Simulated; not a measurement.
Input (wB97X/def2-TZVPD):

Input:
```yaml
crystal:
  periodic: [false, false, false]
  atoms:
    - {symbol: Mg, position_ang: [0.50444722, 0.11252104, 0.03963548]}
    - {symbol: F, position_ang: [-0.52263950, 1.12999855, -1.07573318]}
    - {symbol: F, position_ang: [-0.14995679, -1.28002660, 1.02288586]}
basis:
  gaussian:
    orbitals: def2-TZVPD
hamiltonian:
  xc: {name: wB97X}
total_charge: -1
magnetization: {spin_polarized: true, initial_magnetization: 1}
```

End of the output:

```
integrals: 0.05 GiB planned
702 factors; their error is unknown
integrals: 0.08 GiB planned
225 factors; integrals over basis functions are off by at most 3.5e-5 eV
mean field: 0.57 GiB planned
mean field evaluation 1: about -10882.7467 eV, gradient 1.0e1 eV
mean field evaluation 2: about -10883.3027 eV, gradient 7.4e0 eV
mean field evaluation 4: about -10883.5385 eV, gradient 9.6e-1 eV
mean field evaluation 8: about -10883.5705 eV, gradient 1.3e-1 eV
mean field evaluation 16: about -10883.6034 eV, gradient 4.9e-4 eV
mean field -10883.60336755 eV, -399.9650465862 hartree, gradient 5.2e-5 eV, S^2 0.750664; 0 other end points of the search recorded, 0 dependent functions left out
reference -10883.60336117 eV, -399.9650463517 hartree; 16, 15 occupied and 99, 100 virtual orbitals, 702 factors
Total energy: -10883.60336117 eV, -399.9650463517 hartree
```
